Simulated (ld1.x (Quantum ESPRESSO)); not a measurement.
PBE RRKJ dataset for protactinium (Pa), scalar-relativistic all-electron reference.

protactinium, norm-conserving RRKJ (Kleinman–Bylander form), made with ld1.x (Quantum ESPRESSO) 7.5 (PBE, scalar-relativistic). Core [Rn], reference 5f2 6d1 7s1 7p0 (charge +1). Waves: 7p (bound, empty): rc 3.15 bohr; 6d (bound): rc 3.85 bohr; 5f (bound): rc 1.70 bohr; 7s (bound): rc 3.00 bohr. Local part: the s channel. Core correction: Bessel-smoothed model core inside 1.75 bohr. rho0 = 0.01.

All-electron outer shells of the reference configuration (PBE, scalar-relativistic, ld1.x):

| shell | level (eV) | outermost node (bohr) | outermost maximum (bohr) |
| --- | --- | --- | --- |
| 6s | -51.64 | 0.80 | 1.39 |
| 6p | -28.36 | 0.91 | 1.65 |
| 7s | -9.12 | 1.79 | 3.41 |
| 5f | -8.26 | 0.45 | 1.11 |
| 6d | -7.81 | 1.10 | 2.40 |
| 7p | -5.29 | 2.23 | 4.49 |

(1) Does the generator finish with these settings?

## Answers

(1) No. ld1.x (Quantum ESPRESSO) 7.5 stopped with "compute_chi: n is too large": the Bessel-function wave could not be built (negative determinant in compute_phi), and the routine for χ then failed on it.

Run time: the run behind this lasted 0.97 s of wall time on one thread (processor not recorded).
